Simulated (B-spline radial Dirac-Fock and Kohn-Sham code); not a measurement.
Magnetic form factor of the 3d shell of Bh⁸¹⁺

System: Bh⁸¹⁺, 1s2 2s2 2p6 3s2 3p6 3d8 (predicted ground configuration).

These are calculated numbers from a radial atomic solver; the model is Dirac-Fock densities. ⟨j_K⟩ is the integral of the 3d radial density with the spherical Bessel function j_K(4πsr), s = sin θ/λ.

```tsv
s (Å⁻¹)	⟨j0⟩	⟨j2⟩	⟨j4⟩
0	1.0000	0.0000	0.0000
0.05	0.9997	0.0001	0.0000
0.1	0.9990	0.0004	0.0000
0.15	0.9977	0.0009	0.0000
0.2	0.9959	0.0016	0.0000
0.25	0.9936	0.0025	0.0000
0.3	0.9908	0.0037	0.0000
0.35	0.9875	0.0050	0.0000
0.4	0.9837	0.0065	0.0000
0.45	0.9795	0.0082	0.0000
0.5	0.9747	0.0101	0.0000
0.6	0.9638	0.0144	0.0001
0.7	0.9511	0.0194	0.0002
0.8	0.9366	0.0250	0.0003
0.9	0.9204	0.0313	0.0004
1	0.9027	0.0381	0.0006
1.1	0.8835	0.0454	0.0009
1.2	0.8629	0.0531	0.0013
1.4	0.8182	0.0696	0.0023
1.6	0.7695	0.0871	0.0037
```

Radial moments of the shell: ⟨r²⟩ = 0.01390, ⟨r⁴⟩ = 0.0003254, ⟨r⁶⟩ = 1.152e-05 in powers of bohr.
